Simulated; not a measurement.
Values are calculated unless marked as measured or tabulated.
Species: Np III. Configuration: [Rn] 5f5 (the NIST ground configuration). Level of theory: Dirac Kohn-Sham, PBE, spin-unpolarised, spherical densities, finite nucleus; open shells fill j = l - 1/2 first; Fermi nuclear charge, rms radius 5.7436 fm (a radial shooting solver on a logarithmic mesh with Libxc functionals).

Unscreened Slater integrals over Kohn-Sham orbitals (cm^-1). Large and small components are both included. Empty in this configuration: 5f7/2.

F0(5f5/2,5f5/2): 139630
F2(5f5/2,5f5/2): 67317
F4(5f5/2,5f5/2): 43216
F0(5f5/2,6p3/2): 116290
F2(5f5/2,6p3/2): 52366
G2(5f5/2,6p3/2): 37144
G4(5f5/2,6p3/2): 26837
F0(5f5/2,6p1/2): 127490
G2(5f5/2,6p1/2): 47555
F0(5f5/2,6s1/2): 136300
G3(5f5/2,6s1/2): 44944
F0(5f5/2,5f7/2): 137280
F2(5f5/2,5f7/2): 66007
F4(5f5/2,5f7/2): 42320
G2(5f5/2,5f7/2): 65935
G4(5f5/2,5f7/2): 42284
G6(5f5/2,5f7/2): 30765
F0(6p3/2,6p3/2): 105480
F2(6p3/2,6p3/2): 57658
F0(6p3/2,6p1/2): 112220
G2(6p3/2,6p1/2): 57715
F0(6p3/2,6s1/2): 116960
G1(6p3/2,6s1/2): 68690
F0(6p3/2,5f7/2): 115010
F2(6p3/2,5f7/2): 52454
G2(6p3/2,5f7/2): 38162
G4(6p3/2,5f7/2): 27416
F0(6p1/2,6p1/2): 121100
F0(6p1/2,6s1/2): 127570
G1(6p1/2,6s1/2): 87446
F0(6p1/2,5f7/2): 125820
G4(6p1/2,5f7/2): 34032
F0(6s1/2,6s1/2): 135520
F0(6s1/2,5f7/2): 134270
G3(6s1/2,5f7/2): 44910
F0(5f7/2,5f7/2): 135030
F2(5f7/2,5f7/2): 64808
F4(5f7/2,5f7/2): 41510
F6(5f7/2,5f7/2): 30185

The run behind this took 0.23 s on one thread (processor not recorded).
